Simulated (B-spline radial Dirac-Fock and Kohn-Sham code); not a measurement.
## Run log: Es

ΔSCF core binding energies without Breit or QED terms, calculated with a radial atomic solver. Keys: rel is the Hamiltonian (dirac, or spin-free x2c and nr, where L3 and M5 stand for the whole 2p and 3d shells), method is hf or an exchange,correlation pair (spin-unpolarised, also for the hole states), nuc the nuclear model, radius_factor scales its radius, rmax is the box in bohr, h the logarithmic mesh step, order the B-spline order, points the quadrature points per cell, c_factor scales the speed of light, and damp, ndamp, maxit and tol steer the iteration. The run stops when the commutator error falls below 10·tol·max(1, Z/10), or the numerical noise floor, and the energy has settled to about 1e-8 Ha; the virial ratio is −V/T.

Input (task.json):

```json
{"items": [{"Z": 99, "q": 0, "cfg": [[1, 0, 2], [2, 0, 2], [2, 1, 6], [3, 0, 2], [3, 1, 6], [3, 2, 10], [4, 0, 2], [4, 1, 6], [4, 2, 10], [4, 3, 14], [5, 0, 2], [5, 1, 6], [5, 2, 10], [5, 3, 11], [6, 0, 2], [6, 1, 6], [7, 0, 2]], "A": 252, "rrms": 5.8505, "do": "settings", "holes": ["K", "L3", "M5"],
  "settings": [{"rel": "dirac", "method": "wc,pbe", "nuc": "fermi", "radius_factor": 1.0, "rmax": 45.0, "h": 0.12, "order": 8, "points": 10, "c_factor": 1.0, "maxit": 60, "damp": 0.2, "ndamp": 3, "tol": 1e-08}]}]}
```

Command: `python xray2_run.py task.json out`

Ground-state iterations:

```
iter   energy (Ha)        error
   1   -33965.09661580  1.78e+00
   2   -33948.78599732  2.08e-01
   3   -33954.26680616  3.21e-01
   4   -33907.61050368  4.48e-01
   5   -33923.74690322  6.75e-01
   6   -33959.32469403  2.74e-01
   7   -33967.43711615  4.21e-02
   8   -33951.93616821  1.79e-01
   9   -33967.60636778  1.70e-02
  10   -33967.62875717  8.07e-03
  11   -33967.63819547  3.34e-03
  12   -33967.64117823  5.65e-04
  13   -33967.64119535  9.40e-05
  14   -33967.64119574  2.66e-06
  15   -33967.64119574  2.37e-07
```

The ground state converged in 15 iterations, with total energy -33967.64120 Ha, virial ratio 1.78253 and highest orbital energy -3.66 eV. ΔSCF binding energies: K (1s) 139450.2 eV, L3 (2p3/2) 20400.2 eV, M5 (3d5/2) 4350.1 eV.
